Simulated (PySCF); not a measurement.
Species: C3H11BGeO2.
Structure used (GFN2-xTB), in Å, numbered top down from 1:
```xyz
18
C3H11BGeO2 angstrom
C     -1.617    2.176    0.041
O     -1.588    0.781    0.175
B     -0.462    0.041    0.143
O     -0.533   -1.294    0.283
C     -1.732   -2.021    0.460
Ge     1.474    0.639   -0.100
C      2.747   -0.858    0.031
H     -2.093    2.606    0.925
H     -2.206    2.434   -0.843
H     -0.607    2.589   -0.066
H     -1.603   -2.691    1.312
H     -1.922   -2.612   -0.438
H     -2.572   -1.348    0.639
H      1.774    1.339   -1.411
H      1.967    1.701    0.864
H      2.514   -1.615   -0.713
H      3.772   -0.534   -0.119
H      2.677   -1.325    1.010
```

The closed-shell SCF was solved with PySCF and density fitting under several settings on one GFN2-xTB geometry (grid level 2 and gas phase unless stated).

| settings | basis functions | SCF cycles | E (Eh) | HOMO (eV) | LUMO (eV) | dipole (D) |
| --- | --- | --- | --- | --- | --- | --- |
| PBE0/pcSseg-1 | 198 | 12 | -2372.4579 | -7.82 | 0.24 | 2.13 |
| PBE0/def2-SVPD | 252 | 12 | -2372.2485 | -7.82 | 0.14 | 1.94 |

Q: Estimate the row for these settings: PBE0/pcSseg-0, IEF-PCM chloroform.

A: 
```tsv
settings	basis functions	SCF cycles	E (Eh)	HOMO (eV)	LUMO (eV)	dipole (D)
PBE0/pcSseg-0, IEF-PCM chloroform	101	11	-2369.6475	-7.95	0.33	2.95
```

Q: Over all rows, what range does the HOMO–LUMO gap span?

A: From 7.96 eV (PBE0/def2-SVPD) to 8.28 eV (PBE0/pcSseg-0, IEF-PCM chloroform).

Q: Compare two rows with the functional PBE0: PBE0/pcSseg-1 and PBE0/def2-SVPD. Which energy is lower, and by how much?

A: PBE0/pcSseg-1 (198 functions) lies 0.2094 Eh or 131 kcal/mol below PBE0/def2-SVPD (252 functions). The smaller set gives the lower energy; the two sets aren't nested, so the variational bound doesn't order them by size.

Whole jobs, the steps after the SCF included, on Intel Xeon 6975P-C, one thread, shared host:

```tsv
settings	work after the SCF	wall time	peak memory
PBE0/pcSseg-1	shieldings, charges and field gradients	23 s	0.87 GiB
PBE0/def2-SVPD	6 singlets by full TDDFT, 2 Tamm–Dancoff triplets, polarisability	38 s	1.0 GiB
PBE0/pcSseg-0, IEF-PCM chloroform	12 singlets by TDA, 5 Tamm–Dancoff triplets, polarisability	12 s	0.68 GiB
```

Cycle counts include a coarse-grid stage where the run had one. Geometry: GFN2-xTB, one conformer.
